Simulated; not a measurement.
Ionisation of the seaborgium ion Sg2+, [Rn] 5f14 6d3 7s1, to [Rn] 5f14 6d3 as the strength of local exchange is varied. Method: Dirac Kohn-Sham, Slater X-alpha exchange (alpha = 2/3 is LDA exchange), no correlation, spin-unpolarised, spherical densities, point nucleus; open shells are shared between the two j in proportion to 2j + 1; computed with a radial shooting solver on a logarithmic mesh with Libxc functionals.

[
 {"alpha": "0.667", "E(Sg2+) (hartree)": "-40796.1473", "exchange (hartree)": "-598.3976", "IE (eV)": "25.015", "-e of the level emptied (eV)": "20.999 (7s1/2)", "<r> of it (bohr)": "2.676"},
 {"alpha": "0.827", "E(Sg2+) (hartree)": "-40939.9541", "exchange (hartree)": "-744.6611", "IE (eV)": "26.573", "-e of the level emptied (eV)": "22.525 (7s1/2)", "<r> of it (bohr)": "2.607"},
 {"alpha": "0.853", "E(Sg2+) (hartree)": "-40963.3724", "exchange (hartree)": "-768.5281", "IE (eV)": "26.831", "-e of the level emptied (eV)": "22.778 (7s1/2)", "<r> of it (bohr)": "2.596"},
 {"alpha": "0.915", "E(Sg2+) (hartree)": "-41019.2721", "exchange (hartree)": "-825.5536", "IE (eV)": "27.450", "-e of the level emptied (eV)": "23.387 (7s1/2)", "<r> of it (bohr)": "2.570"},
 {"alpha": "0.972", "E(Sg2+) (hartree)": "-41070.7334", "exchange (hartree)": "-878.1193", "IE (eV)": "28.024", "-e of the level emptied (eV)": "23.954 (7s1/2)", "<r> of it (bohr)": "2.547"}
]

NIST Atomic Spectra Database: 25.8 +/- 0.5 eV (semi-empirical). The Delta-SCF value meets it near alpha = 0.75. Spin polarisation and multiplet splitting are left out, so open shells lie too high by an amount that depends on their filling. Sharing an open shell by 2j + 1 raises it above the true ground level by a part of the spin-orbit splitting, which enters the differences from NIST.

Beside tabulated values, note that spin-unpolarised runs miss the spin-polarisation part of the exchange energy of open shells.

Timing: 10 timed runs behind this needed 0.29 to 0.3 s of wall time each (median 0.3 s), on one thread (processor not recorded).
